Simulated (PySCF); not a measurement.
## 17O chemical shifts

Computational details: structure optimised with GFN2-xTB, NMR shieldings at PBE0/pcSseg-1/GIAO, in PySCF 2.14 (fast rotation and ring inversion assumed for equivalent nuclei, no relativistic terms, one conformer, gas phase).

Shieldings were converted by a linear fit to measured shifts: 17O (scatter 10.7 ppm rms, 12.2 ppm with the 3 outliers that the fit left out vs liquid water, solution or neat liquid). Occasional misses reach two or three times the rms, and more in compound classes unlike the fitted ones.

(1) Give the 17O shifts of `COC[C@H]1CCCNC1`, `O=C(O)c1ccon1`.

(2) Order these by 17O shift, lowest first.
A. O=C1[C@@H](F)CS[C@@H]1F
B. CN=P1(C)CCC(=O)CC1
C. C[C@H](C[SiH3])CO[SiH2]Cl
D. CC(=O)C#C[SiH2]C#N

Answers

(1) 
| compound | environment | δ (ppm) |
| --- | --- | --- |
| COC[C@H]1CCCNC1 | ether oxygen | -17.9 |
| [O:1]=[C:2]([OH:3])[c:4]1[cH:5][cH:6][o:7][n:8]1 | O1: carbonyl oxygen | 357.9 |
| [O:1]=[C:2]([OH:3])[c:4]1[cH:5][cH:6][o:7][n:8]1 | O7: aromatic ring oxygen | 339.2 |
| [O:1]=[C:2]([OH:3])[c:4]1[cH:5][cH:6][o:7][n:8]1 | O3: acid hydroxyl oxygen | 147.8 |

(2) C (9.7 ppm, oxygen bonded to C, Si), A (541.5 ppm, ketone oxygen), B (586.2 ppm, ketone oxygen), D (618.8 ppm, ketone oxygen).

In solution the two oxygens of a carboxylic acid give one averaged line by proton exchange, and hydrogen bonding shields acid and N–H amide carbonyl oxygens by tens of ppm; neither is in these numbers.

Run times: 6 timed runs behind this (PBE0/pcSseg-1 NMR shielding; inputs of 11 to 24 atoms) took 20 s to 1.9 min of wall time each (median 43 s), on one thread of Arm Neoverse N1 or Arm Neoverse V1 (where recorded). Some hosts were shared with other jobs.
